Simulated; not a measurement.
CH₃, charge +1, singlet, at a GFN2-xTB geometry (a state made from the parent by changing its charge); CCSD(T)/6-31G.

The input:
Input:
```yaml
crystal:
  periodic: [false, false, false]
  atoms:
    - {symbol: C, position_ang: [0.00000000, 0.00000000, 0.00000000]}
    - {symbol: H, position_ang: [-0.02919909, 1.10223453, -0.00753304]}
    - {symbol: H, position_ang: [0.96917603, -0.52580274, 0.00772045]}
    - {symbol: H, position_ang: [-0.93997694, -0.57643180, -0.00018741]}
basis:
  gaussian:
    orbitals: 6-31G
total_charge: 1
magnetization: {spin_polarized: false}
correlation: {method: ccsd_t, electrons: all}
```

Question: What does the program print? Leave out banner, timings and long lists.

Answer: 
```
Functional definition: HF
223 factors; integrals over basis functions are off by at most 2.9e-4 eV
mean field evaluation 1: about -1066.8106 eV, gradient 1.1e1 eV
mean field evaluation 2: about -1066.8059 eV, gradient 1.1e1 eV
mean field evaluation 4: about -1067.0916 eV, gradient 4.6e-1 eV
mean field evaluation 8: about -1067.0922 eV, gradient 4.3e-7 eV
mean field evaluation 16: about -1067.0922 eV, gradient 3.8e-4 eV
mean field -1067.09216724 eV, -39.2149138449 hartree, gradient 2.7e-6 eV, S^2 0.000000; 1 other end points of the search recorded, 0 dependent functions left out
reference -1067.09216724 eV, -39.2149138449 hartree; 4, 4 occupied and 11, 11 virtual orbitals, 223 factors
second order -1.83068919 eV of doubles, -0.00000000 eV of singles
cycle   1  -2.17844766 eV  change   -3.5e-1 eV  update   3.6e-2
cycle   2  -2.30713109 eV  change   -1.3e-1 eV  update   1.3e-2
cycle   3  -2.31131730 eV  change   -4.2e-3 eV  update   2.4e-3
cycle   4  -2.31194226 eV  change   -6.2e-4 eV  update   6.0e-4
cycle   5  -2.31191621 eV  change    2.6e-5 eV  update   1.4e-4
cycle   6  -2.31193210 eV  change   -1.6e-5 eV  update   3.8e-5
cycle   7  -2.31193093 eV  change    1.2e-6 eV  update   7.9e-6
perturbative correction -0.02418901 eV, -0.0008889297 hartree
Total energy: -1069.42828718 eV, -39.3007646693 hartree
```
